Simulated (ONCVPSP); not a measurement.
## PBE ONCV dataset for Ir, scalar-relativistic all-electron reference.

iridium (Ir), optimised norm-conserving Vanderbilt (ONCV), made with ONCVPSP 4.0.1 (PBE, scalar-relativistic). Core [Kr] 4d10 4f14, reference 5s2 5p6 5d7 6s1.5 (charge +0.5). Waves: 5s+6s: rc 1.70 bohr, ncon 4, nbas 8, qcut 6.1 1/bohr, 2 projectors; 5p: rc 1.90 bohr, ncon 4, nbas 8, qcut 8.3 1/bohr, 3 projectors, debl 3.8 Ha; 5d: rc 2.25 bohr, ncon 3, nbas 7, qcut 7.1 1/bohr, 2 projectors, debl 1.1 Ha; f scattering state at 0.19 Ha: rc 1.70 bohr, ncon 4, nbas 9, qcut 6.1 1/bohr, 2 projectors, debl 2.9 Ha. Local part: polynomial inside 1.55 bohr (lpopt 5, dvloc0 3 Ha). Core correction: polynomial model core, fcfact 0.25.

Q: Does the generator finish with these settings?

A: Yes, a potential is produced and its reference levels are reproduced.

Q: Estimate the cutoffs (Ha) at which the residual kinetic energy of the hardest occupied pseudo-wave falls to 1 and 0.1 mHa per electron.

A: 16 Ha and 24 Ha. The cutoffs count occupied waves only; projector 2 of the f channel, the hardest unoccupied one, needs 136 Ha at the loose tolerance.

Q: Does the potential have ghost states?

A: No bound ghost flagged; no localised positive-energy state flagged.

Q: Tests: 5s2 5p6 5d7 6s2; 5s2 5p6 5d7 6s1; 5s2 5p6 5d7 6s0; 5s2 5p5 5d7 6s2. Which has the largest error in its energy relative to the reference configuration, and how large is it?

A: 5s2 5p5 5d7 6s2, with -195 meV (all-electron minus pseudo) on +56.91 eV.

Cost: the ONCVPSP run behind this took 7.2 s of wall time on one thread (processor not recorded).
